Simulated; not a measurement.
Isolated molecules relaxed with PBE0-D4/def2-TZVP; ΔE leaves out vibrations. CCSD(T)/CBS is the MP2 limit (def2-TZVPP, def2-QZVPP) plus CCSD(T) − MP2 in def2-TZVPP, frozen cores. This one scheme is used for every species. Functionals use def2-TZVPP. Elements past krypton have def2 core potentials. For Sn outer-core shells are correlated without core-valence functions, which leaves a few kJ/mol of doubt a bond. Each species was taken in one conformer, which may not be the lowest.

`N=C[CH2][SnH3]` + `C[SiH2]O` → `C[SiH](O)[SnH3]` + `CC=N`  (formal exchange of groups at the Sn–C bond)

`N=C[CH2][SnH3]`:

Cartesian coordinates in Å:
```
N -1.949 -0.972 0.405
C -0.792 -1.071 -0.104
C -0.175 0.030 -0.870
Sn 1.184 1.142 0.401
H -2.195 -1.819 0.914
H -0.168 -1.969 0.015
H 0.416 -0.340 -1.709
H -0.933 0.732 -1.221
H 2.269 0.050 1.141
H 0.285 1.965 1.590
H 2.057 2.250 -0.562
```

`C[SiH2]O`:

Z-matrix (Å, degrees):
```
C
Si 1 1.863
H 1 1.093 2 111.0
H 1 1.094 2 110.2 3 119.8
H 1 1.093 2 111.5 3 -120.7
O 2 1.652 1 112.6 3 57.7
H 2 1.492 1 108.9 3 -179.5
H 2 1.483 1 110.6 3 -59.4
H 6 0.957 2 117.7 1 68.6
```

`C[SiH](O)[SnH3]`:

```xyz
12

C    -0.079   -0.176    1.809
Si    0.800    0.179    0.201
O     1.887   -1.005   -0.194
Sn   -0.923    0.501   -1.690
H    -0.702   -1.071    1.741
H    -0.728    0.663    2.078
H     0.645   -0.321    2.615
H     1.623    1.408    0.339
H     1.542   -1.860   -0.452
H    -0.226    1.121   -3.122
H    -2.188    1.559   -1.232
H    -1.652   -0.998   -2.094
```

`CC=N`:

Cartesian coordinates in Å:
```
C -0.280 -0.763 0.105
C 0.369 0.463 -0.447
N 0.433 1.610 0.077
H 0.455 -1.569 0.205
H -0.733 -0.574 1.080
H -1.051 -1.126 -0.581
H 0.845 0.343 -1.426
H -0.038 1.617 0.985
```

CCSD(T)/CBS gives -0.30 eV.

(1) Another level gave -0.42 eV. Which?
A. r2SCAN/def2-TZVPP
B. SCS-MP2/def2-TZVPP
C. CCSD(T)/def2-TZVPP
D. PBE/def2-TZVPP

Largest T1 diagnostic among the species: 0.013.

## Answers

(1) D. PBE -0.42, SCS-MP2/def2-TZVPP -0.22, r2SCAN -0.36, CCSD(T)/def2-TZVPP -0.27 eV.

CCSD(T)/CBS has its own doubt, a few kJ/mol and more with outer-core shells, so smaller differences from it don't rank the levels.

Wall-clock times of runs on species here (8 to 12 atoms): PBE0-D4/def2-TZVPP single point (4 runs), 1.1 to 3.7 s each on 2 to 4 threads; CCSD(T)/def2-QZVPP single point, 12 s on one NVIDIA H100 GPU, with 2 threads; MP2/def2-QZVPP single point (3 runs), 6.5 to 25 s each on 2 to 4 threads; PBE0-D4/def2-TZVP relaxation (4 runs), 23 to 68 s each on 2 to 4 threads; PBE0-D4/def2-TZVP vibrational analysis (2 runs), 29 s to 2.1 min each on 2 threads; CCSD(T)/def2-TZVPP single point (4 runs), 12 s to 4.8 min each on 2 to 4 threads. The processor was Arm Neoverse V1 (where recorded). Some hosts and some GPUs were shared with other jobs. The program was a development build.
